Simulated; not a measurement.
```yaml
crystal:
  periodic: [false, false, false]
  atoms:
    - {symbol: In, position_ang: [-3.091604, -2.126288, 0.606040]}
    - {symbol: In, position_ang: [1.921582, -2.285441, 0.792006]}
    - {symbol: In, position_ang: [-2.225536, 0.789820, -0.550386]}
    - {symbol: In, position_ang: [0.208898, 3.212688, 1.002290]}
    - {symbol: In, position_ang: [1.027467, -0.580600, -2.751108]}
    - {symbol: P, position_ang: [1.228412, 0.466371, 1.716490]}
    - {symbol: P, position_ang: [1.908513, 1.135638, -0.274597]}
    - {symbol: P, position_ang: [-0.590036, -0.746478, 1.443294]}
    - {symbol: P, position_ang: [0.140595, 1.743742, -1.418426]}
    - {symbol: P, position_ang: [-0.528281, -1.609451, -0.565584]}
basis:
  gaussian: {orbitals: def2-TZVP}
hamiltonian: {xc: {name: wB97X}, pseudopotentials: {relativity: none}}
output: {forces: true}
```

```sh
$ dft run in.yaml --threads 4 --pin off --events-out ev --progress --plain --max-ram 6963MiB
```

(1) Does this run fit into the memory that it is given?

Answers

(1) No. It has 435 basis functions, and the program plans for 8 GiB where 7 GiB are given.

Cost: the calculation behind this (10 atoms in its input) lasted 17 s of wall time on 4 threads of Arm Neoverse V2. The host was shared, so the time is rough. The program was a development build.
